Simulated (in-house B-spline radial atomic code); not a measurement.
Ionisation energies with and without relativity, with size and susceptibility from the Dirac run. Dirac energy differences include first-order Breit, QED and recoil terms. NIST's values go from ground level to ground level; the uncertainty of those that are theory runs from under 0.1 % in few-electron ions to several per cent in heavy many-electron ones. Computed with an all-electron radial atomic-structure program (B-spline basis): non-relativistic Hartree-Fock and Dirac-Hartree-Fock, averages of the configuration (point nuclei without relativity, finite nuclei with it).

```
 ion  configuration  configuration after  ionisation non-relativistic (eV)  ionisation Dirac Breit and QED (eV)  tabulated value (eV)  radius at density 0.001 (bohr)  diamagnetic susceptibility (10⁻⁶ cm³/mol)
Ti3+       [Ar] 3d1         [Ne] 3s2 3p6                             42.41                                42.21              43.26717                           2.759                                     -10.24
Zr3+       [Kr] 4d1    [Ar] 3d10 4s2 4p6                             33.77                                33.34              34.41836                           3.242                                    -19.218
Hf3+  [Xe] 4f14 5d1            [Xe] 4f14                             32.98                                31.97                 33.37                           3.282                                    -26.502
Rf3+  [Rn] 5f14 7s1            [Rn] 5f14                             26.01                                30.54                 31.87                           3.867                                    -40.759
```

Time and hardware: 16 timed runs behind this took 0.04 to 3.3 s of wall time each (median 0.47 s), on one thread (processor not recorded).
